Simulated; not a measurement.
`B[SiH](C)CO`, 14 atoms. Charge 0, multiplicity 1. All runs use 4 threads of an AMD EPYC 9B14 on a shared host. Correlated methods freeze the cores.

Task: How many basis functions does each run have, and how long does it take? RKS PBE0-D4/def2-SVP energy; RHF-CCSD(T)/def2-SVP energy; direct RPA on PBE orbitals/def2-TZVPP energy; RKS B2PLYP (frozen core)/def2-TZVPP energy; RKS ωB97M-V/def2-TZVPP energy and forces; RKS ωB97M-V/def2-SVP energy; RKS ωB97M-V/def2-QZVPP energy; RKS PBE0-D4/def2-QZVPP energy; RKS PBE0-D4/def2-TZVP frequencies; RKS r2SCANh-D4/def2-TZVPP energy; RHF-CCSD(T)/def2-TZVPP energy; RHF-MP2/def2-QZVPP energy. (An estimate is asked.)

Result: the program gave: Other jobs shared the machine, so times are rough.

```
                                level                job  functions  wall time  peak host memory (GiB)
                 RKS PBE0-D4/def2-SVP             energy        119     0.85 s                    0.55
                 RKS ωB97M-V/def2-SVP             energy        119      2.7 s                    0.55
            RKS r2SCANh-D4/def2-TZVPP             energy        292      3.9 s                    0.81
  RKS B2PLYP (frozen core)/def2-TZVPP             energy        292      4.7 s                    0.88
direct RPA on PBE orbitals/def2-TZVPP             energy        292      5.5 s                    0.89
                 RHF-CCSD(T)/def2-SVP             energy        119      5.5 s                    0.68
               RKS PBE0-D4/def2-QZVPP             energy        568        7 s                     2.2
               RKS ωB97M-V/def2-TZVPP  energy and forces        292        9 s                     1.2
               RKS ωB97M-V/def2-QZVPP             energy        568       14 s                     2.8
                   RHF-MP2/def2-QZVPP             energy        568       21 s                     4.5
                RKS PBE0-D4/def2-TZVP        frequencies        215    2.5 min                    0.62
               RHF-CCSD(T)/def2-TZVPP             energy        292    2.8 min                     9.1
```
